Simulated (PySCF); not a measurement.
FNa, charge -1, doublet, at a fixed, unrelaxed geometry whose bond is clearly shorter than the equilibrium bond of NaF (a state made from the parent by changing its charge; the spin is typed, not shown lowest).

PySCF was given this input:
```python
from pyscf import gto, scf, dft, solvent

mol = gto.M(
    atom='''
Na   -0.447700   -0.406900   -0.634100
F     0.447700    0.406900    0.634100
''',
    basis='def2-svpd',
    charge=-1,
    spin=1,
    verbose=3,
)

mf = dft.UKS(mol)
mf.xc = 'b3lyp'
mf = mf.PCM()
mf.with_solvent.method = 'IEF-PCM'
mf.with_solvent.eps = 1.8819
mf.with_solvent.lebedev_order = 41
mf.kernel()
```

Q: What <S^2> does B3LYP/def2-SVPD, IEF-PCM(n-hexane) (PySCF) give?

A: 0.750

Q: Predict the HOMO energy from B3LYP/def2-SVPD, IEF-PCM(n-hexane).

A: -0.58 eV

Q: Give the total energy at the level B3LYP/def2-SVPD, IEF-PCM(n-hexane).

A: -262.1074 Eh

These values belong to the state on which the SCF converged, which isn't shown to be the lowest.
